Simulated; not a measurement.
Values are calculated unless marked as measured or tabulated.
Question: Isoelectronic series with 20 electrons, each ion in its NIST ground configuration. Level of theory: scalar-relativistic Kohn-Sham, SCAN, spin-polarised, spherical densities, finite nucleus; open shells are filled with parallel spins first (spin-orbit coupling, left out, can overturn this in heavy ions); meta-GGA in the generalised Kohn-Sham scheme; Fermi nuclear charge, rms radius of each element as measured or else 0.836 A^(1/3) + 0.57 fm (a radial shooting solver on a logarithmic mesh with Libxc functionals). Total energies (hartree) and orbital eigenvalues (hartree):

ion    configuration  E (hartree)      3d up    3p down      3p up    3s down
Ni8+        [Ar] 3d2  -1498.99662   -6.52140   -8.84465   -9.01575  -10.42706
Kr16+       [Ar] 3d2  -2660.80859  -20.78271  -24.53777  -24.78937  -27.18432
Ru24+       [Ar] 3d2  -4175.98862  -42.27385  -47.61893  -47.94755  -51.63499
Te32+       [Ar] 3d2  -6059.39670  -70.97136  -78.19852  -78.60435  -84.09040
Nd40+       [Ar] 3d2   -8330.7544  -106.9065  -116.4602  -116.9446  -125.0247
Er48+       [Ar] 3d2  -11015.6778  -150.1358  -162.6426  -163.2074  -175.0870
Os56+       [Ar] 3d2  -14147.7083  -200.7342  -217.0380  -217.6855  -235.1551
U72+        [Ar] 3d2  -21943.2365  -324.4167  -351.9279  -352.7500  -390.4968
Fm80+       [Ar] 3d2  -26747.3469  -397.7252  -433.3153  -434.2305  -489.7296
Hs88+       [Ar] 3d2  -32296.7270  -478.8510  -524.7185  -525.7315  -607.4497

Estimate the row of Po64+ ([Ar] 3d2).

Answer: E (hartree) -17770.8157; 3d up -258.7926; 3p down -279.9956; 3p up -280.7288; 3s down -306.4168.

Run times: 11 timed runs behind this took 0.1 to 0.13 s of wall time each (median 0.11 s), on one thread (processor not recorded).
